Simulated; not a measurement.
# Reading a saddle point

A first-order saddle point of C₅H₁₃BO, closed shell, PBE0-D4/def2-TZVP, with one imaginary mode of 247i cm⁻¹:

```xyz
20
angstrom
B 0.5691 -0.4107 0.7729
O 0.7114 0.2517 -0.9432
C -0.5089 0.4792 -0.9707
C -1.4545 -0.5058 -1.5791
C -1.0389 1.8373 -0.6401
H -0.6442 -0.2674 0.9516
C 1.4588 0.5998 1.6056
C 1.0123 -1.9201 0.5958
H -2.4311 -0.4844 -1.0961
H -1.5937 -0.2140 -2.6269
H -1.0296 -1.5064 -1.5550
H -0.3401 2.3740 -0.0029
H -2.0265 1.7883 -0.1821
H -1.1360 2.3844 -1.5854
H 1.1139 1.6367 1.5839
H 1.4455 0.2880 2.6568
H 2.5017 0.5859 1.2761
H 2.0439 -1.9991 0.2408
H 0.9665 -2.4118 1.5749
H 0.3803 -2.5057 -0.0767
```

Program: an electronic-structure code. Basis: def2-TZVPP and def2-QZVPP. Cores are frozen in the correlated methods. Extrapolation: Hartree–Fock as exp(−7.88 √X), correlation as X^−2.97.

(1) Which contacts change along the imaginary mode, and what lies on either side? (A judgement: the text doesn't fix the answer.)

(2) Which side is lower, and how far does the saddle lie above each? (An estimate is asked for; the value comes from the calculation.)

The T1 diagnostic stays at or below 0.013.

Results:

(1) Computed: The step is C₅H₁₃BO ([CH3][B]([CH3])[O][CH]([CH3])[CH3]) → C₂H₇B ([CH3][BH][CH3]) + C₃H₆O (CC(C)=O), with the molecules in contact on both sides. Shortening one way: B1–H6; lengthening the same way: B1–O2, C3–H6.
```csv
pair,one side (Å),saddle (Å),other side (Å)
B1–H6,2.64,1.23,1.21
B1–O2,1.36,1.84,2.66
C3–H6,1.10,2.07,2.80
```

(2) Computed: The side with B1–O2, C3–H6 short is lower by 199.5 kJ/mol; the saddle lies 222.9 kJ/mol above it and 23.4 kJ/mol above the other (CCSD(T) at an estimated basis limit (MP2 extrapolated from triple and quadruple zeta, plus CCSD(T) − MP2 in triple zeta); electronic energies).

Labels in which every atom is bracketed show which atoms are joined, not bond orders.

For scale, one of the runs: CCSD(T)/def2-TZVPP, 399 basis functions (an equivalent command: `dft run in.yaml --threads 2 --backend cuda`). Hardware: 2 CPU threads and a share of one NVIDIA H100, shared host. Wall time 52 s; peak host memory 0.88 GiB.
